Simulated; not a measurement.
Results of a calculation; reference values are marked as such.
Problem. All-electron atom: Fr XXXII in [Kr] 4d10 4f10 (the NIST ground configuration). Code: a radial shooting solver on a logarithmic mesh with Libxc functionals. Model: Dirac Kohn-Sham, PBE, spin-unpolarised, spherical densities, point nucleus; open shells are shared between the two j in proportion to 2j + 1. Some entries of the table are withheld. Estimate them.

| orbital | occ. | eigenvalue (eV) | r(max) (bohr) |
|---|---|---|---|
| 1s1/2 | 2 | -102229.8 | (1) |
| 2s1/2 | 2 | -19502.84 | (2) |
| 2p1/2 | 2 | -18806.77 | 0.03814 |
| 2p3/2 | 4 | -15894.55 | 0.04645 |
| 3s1/2 | 2 | -5550.156 | 0.1484 |
| 3p1/2 | 2 | -5236.144 | 0.1378 |
| 3p3/2 | 4 | -4572.059 | 0.1544 |
| 3d3/2 | 4 | -4067.995 | (3) |
| 3d5/2 | 6 | -3929.418 | (4) |
| 4s1/2 | 2 | -2038.230 | 0.3283 |
| 4p1/2 | 2 | -1898.774 | 0.3244 |
| 4p3/2 | 4 | -1719.778 | 0.3554 |
| 4d3/2 | 4 | (5) | 0.3424 |
| 4d5/2 | 6 | (6) | 0.3513 |
| 4f5/2 | 4.28571 | -1171.683 | 0.2970 |
| 4f7/2 | 5.71429 | -1162.375 | 0.3006 |

Solution. 
(1) 1s1/2 r(max) (bohr): 0.008939
(2) 2s1/2 r(max) (bohr): 0.05272
(3) 3d3/2 r(max) (bohr): 0.1192
(4) 3d5/2 r(max) (bohr): 0.1237
(5) 4d3/2 eigenvalue (eV): -1495.619
(6) 4d5/2 eigenvalue (eV): -1460.908

Cost: the calculation behind this took 0.12 s of wall time on one thread (processor not recorded).
